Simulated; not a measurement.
The numbers below are computed, except where a source is named.
Neutral curium inside a hard spherical wall (all orbitals vanish at R), configuration held at [Rn] 5f7 6d1 7s2 and not refilled when levels cross. Code: a radial shooting solver on a logarithmic mesh with Libxc functionals. Model: scalar-relativistic Kohn-Sham, LDA (Slater exchange, Perdew-Wang correlation), spin-polarised, spherical densities, finite nucleus; open shells are filled with parallel spins first (spin-orbit coupling, left out, can overturn this in heavy ions); Fermi nuclear charge, rms radius 5.8153 fm. Eigenvalues in eV for spin up, with the zero of energy where the potential of the charges vanishes at infinity; a dash marks a level that is unbound or too diffuse for the functional's potential to be trusted. A positive occupied level is held by the wall or, in an anion where self-interaction has pushed it up, behind a barrier. The pressure on the wall is -dE/dV.

R (bohr)	E (hartree)	kinetic (hartree)	e(6p)	e(5f)	e(7s)	e(6d)	e(7p, empty)	e(7d, empty)	pressure (GPa)
free	-31184.3269	37302.104	-27.099	-8.218	-4.951	-2.606	-1.279	-	0
20	-31184.3269	37302.104	-27.099	-8.218	-4.951	-2.606	-1.279	0.723	< 0.0001
12	-31184.3267	37302.106	-27.077	-8.196	-4.935	-2.586	-1.200	1.895	0.00360
10	-31184.3252	37302.121	-26.981	-8.099	-4.861	-2.501	-0.981	3.016	0.0414
7	-31184.2899	37302.354	-25.986	-7.080	-3.919	-1.565	0.975	8.491	1.79
5	-31184.0278	37303.604	-23.064	-3.957	0.453	1.760	8.619	23.193	31.0
2.5	-31173.8209	37344.691	11.309	31.232	90.639	51.270	127.91	178.65	7570
2	-31154.4694	37413.790	59.147	68.251	211.59	117.35	269.94	341.84	39700

Timing: 8 timed runs behind this took 0.37 to 0.45 s of wall time each (median 0.42 s), on one thread (processor not recorded).
